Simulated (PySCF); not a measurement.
Changes within a family of molecules, several properties at once.

PySCF, CAM-B3LYP/def2-SVPD, density fitting, gas phase; each molecule at its own PBE0-D3(BJ)/def2-SVP geometry, one conformer. Singlet excitations by full TDDFT with frozen cores, triplets by Tamm–Dancoff TDDFT and ionisation energies by ΔSCF, from the lowest of the holes tried. 

Torsions of the conformers computed, which needn't be the lowest (atom-mapped SMILES):
- `[CH3:1][O:2][B:3]([OH:4])[O:5][CH3:6]`: C1–O2–B3–O4 -1°, O2–B3–O5–C6 0°, H–O4–B3–O2 -179°
- `[CH3:1][O:2][B:3]([O:4][CH3:5])[O:6][CH:7]([CH3:8])[CH3:9]`: C1–O2–B3–O4 180°, O2–B3–O4–C5 0°, O2–B3–O6–C7 179°, B3–O6–C7–C8 -63°
- `[CH3:1][O:2][B:3]([O:4][CH3:5])[O:6][GeH3:7]`: C1–O2–B3–O4 -1°, O2–B3–O4–C5 180°, O2–B3–O6–Ge7 0°
- `[CH2:1]=[N:2][B:3]([O:4][CH3:5])[O:6][CH3:7]`: C1–N2–B3–O4 65°, N2–B3–O4–C5 173°, N2–B3–O6–C7 4°
- `[CH3:1][O:2][B:3]([O:4][CH3:5])[B:6]([F:7])[F:8]`: C1–O2–B3–O4 -178°, O2–B3–O4–C5 0°, O2–B3–B6–F7 88°
- `[CH3:1][O:2][B:3]([NH:4][CH:5]=[O:6])[O:7][CH3:8]`: C1–O2–B3–N4 1°, O2–B3–N4–C5 4°, B3–N4–C5–O6 -2°, O2–B3–O7–C8 0°
- `[CH3:1][O:2][B:3]([O:4][CH3:5])[O:6][CH:7]([F:8])[F:9]`: C1–O2–B3–O4 3°, O2–B3–O4–C5 180°, O2–B3–O6–C7 5°, B3–O6–C7–F8 -153°

Reference: `COB(O)OC`, with HOMO energy -9.73 eV, LUMO energy 0.75 eV, lowest singlet excitation 7.53 eV, lowest triplet excitation 7.40 eV, mean polarisability 51.3 au, dipole moment 0.32 D and vertical ionisation energy 10.63 eV.

Changes against it:

| molecule | Δ HOMO energy (eV) | Δ LUMO energy (eV) | Δ lowest singlet excitation (eV) | Δ lowest triplet excitation (eV) | Δ mean polarisability (au) | Δ dipole moment (D) | Δ vertical ionisation energy (eV) |
| --- | --- | --- | --- | --- | --- | --- | --- |
| C=NB(OC)OC | +1.12 | -0.37 | -3.24 | -3.77 | +15.5 | +1.13 | -1.17 |
| COB(OC)B(F)F | -0.31 | -0.01 | -0.36 | -1.35 | +8.9 | +2.31 | +0.27 |
| COB(NC=O)OC | +0.48 | -0.01 | -2.16 | -2.53 | +19.3 | +1.91 | -0.54 |
| COB(OC)OC(F)F | -0.41 | +0.08 | +0.40 | +0.38 | +13.1 | +2.64 | +0.36 |

Rows whose labels were lost:

```csv
row,Δ HOMO energy (eV),Δ LUMO energy (eV),Δ lowest singlet excitation (eV),Δ lowest triplet excitation (eV),Δ mean polarisability (au),Δ dipole moment (D),Δ vertical ionisation energy (eV)
P,+0.10,+0.02,-0.07,-0.25,+28.3,-0.18,-0.21
Q,+0.17,+0.27,+0.15,+0.15,+35.4,-0.08,-0.40
```

Problem. Which row belongs to which of `COB(OC)OC(C)C` and `COB(OC)[O][GeH3]`?

Solution. P = `COB(OC)[O][GeH3]` and Q = `COB(OC)OC(C)C`. P and Q are told apart most clearly by the mean polarisability (+28.3 against +35.4 au).

Problem. Which row has the smallest HOMO–LUMO gap and which the largest, and does the HOMO or the LUMO shift more there?

Solution. Smallest, counted from the reference: `C=NB(OC)OC`, -1.49 eV (HOMO +1.12, LUMO -0.37), the larger shift being that of the HOMO. Largest: `COB(OC)OC(F)F`, +0.49 eV (HOMO -0.41, LUMO +0.08), the larger shift being that of the HOMO.

Timing: 7 timed runs behind this (TDDFT CAM-B3LYP/def2-SVPD; inputs of 13 to 22 atoms) took 3.8 to 21 min of wall time each (median 7.5 min), on one thread of various Arm Neoverse and Intel Xeon processors. The hosts were shared with other jobs.
